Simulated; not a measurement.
The fermium ion Fm66+, 34 electrons, occupied as [Ar] 3d10 4s2 4p4 (the NIST ground configuration).

All-electron calculation, Dirac Kohn-Sham, PBE, spin-unpolarised, spherical densities, point nucleus; open shells are shared between the two j in proportion to 2j + 1. Program: a radial shooting solver on a logarithmic mesh with Libxc functionals.

Energy parts (eV):
part                       energy
total                  -845661.19
kinetic                1125111.74
electron-nucleus      -2094380.21
Hartree                 134236.81
exchange-correlation    -10629.54

Orbitals (lengths in bohr, moments of r in powers of bohr; <r^-3> diverges for s and p1/2; r(max) is where P^2 peaks):
1s1/2: occ. 2; eigenvalue (eV) -146797.4; r(max) 0.006885; <r^2> 0.0002039; <r> 0.01196
2s1/2: occ. 2; eigenvalue (eV) -31691.12; r(max) 0.04240; <r^2> 0.002954; <r> 0.04929
2p1/2: occ. 2; eigenvalue (eV) -30774.50; r(max) 0.02948; <r^2> 0.001996; <r> 0.03942
2p3/2: occ. 4; eigenvalue (eV) -24900.10; r(max) 0.03950; <r^2> 0.003144; <r^-3> 48240; <r> 0.05077
3s1/2: occ. 2; eigenvalue (eV) -11115.02; r(max) 0.1195; <r^2> 0.01868; <r> 0.1273
3p1/2: occ. 2; eigenvalue (eV) -10716.98; r(max) 0.1100; <r^2> 0.01660; <r> 0.1188
3p3/2: occ. 4; eigenvalue (eV) -9280.757; r(max) 0.1291; <r^2> 0.02209; <r^-3> 13000; <r> 0.1379
3d3/2: occ. 4; eigenvalue (eV) -8704.925; r(max) 0.09830; <r^2> 0.01627; <r^-3> 2337; <r> 0.1180
3d5/2: occ. 6; eigenvalue (eV) -8424.879; r(max) 0.1032; <r^2> 0.01768; <r^-3> 1709; <r> 0.1235
4s1/2: occ. 2; eigenvalue (eV) -5398.608; r(max) 0.2522; <r^2> 0.07271; <r> 0.2536
4p1/2: occ. 1.33333; eigenvalue (eV) -5221.696; r(max) 0.2462; <r^2> 0.07020; <r> 0.2482
4p3/2: occ. 2.66667; eigenvalue (eV) -4722.217; r(max) 0.2755; <r^2> 0.08608; <r^-3> 4746; <r> 0.2753
4d3/2: occ. 0; eigenvalue (eV) -4470.633; r(max) 0.2577; <r^2> 0.07823; <r^-3> 864.0; <r> 0.2610
4d5/2: occ. 0; eigenvalue (eV) -4371.198; r(max) 0.2652; <r^2> 0.08235; <r^-3> 620.2; <r> 0.2681
5s1/2: occ. 0; eigenvalue (eV) -3179.526; r(max) 0.4439; <r^2> 0.2042; <r> 0.4267

The highest occupied level is 4p3/2 at -4722.2 eV. For comparison, the ionisation energy in NIST's Atomic Spectra Database is 4760 eV (theoretical). In exact Kohn-Sham theory the highest level is minus the ionisation energy, but local and semilocal functionals leave it too shallow, through self-interaction and a potential that decays too fast; potentials with the right tail come closer.

Beside tabulated values, note that spin-unpolarised runs miss the spin-polarisation part of the exchange energy of open shells.

Run time: the calculation behind this took 0.11 s on one thread (processor not recorded).
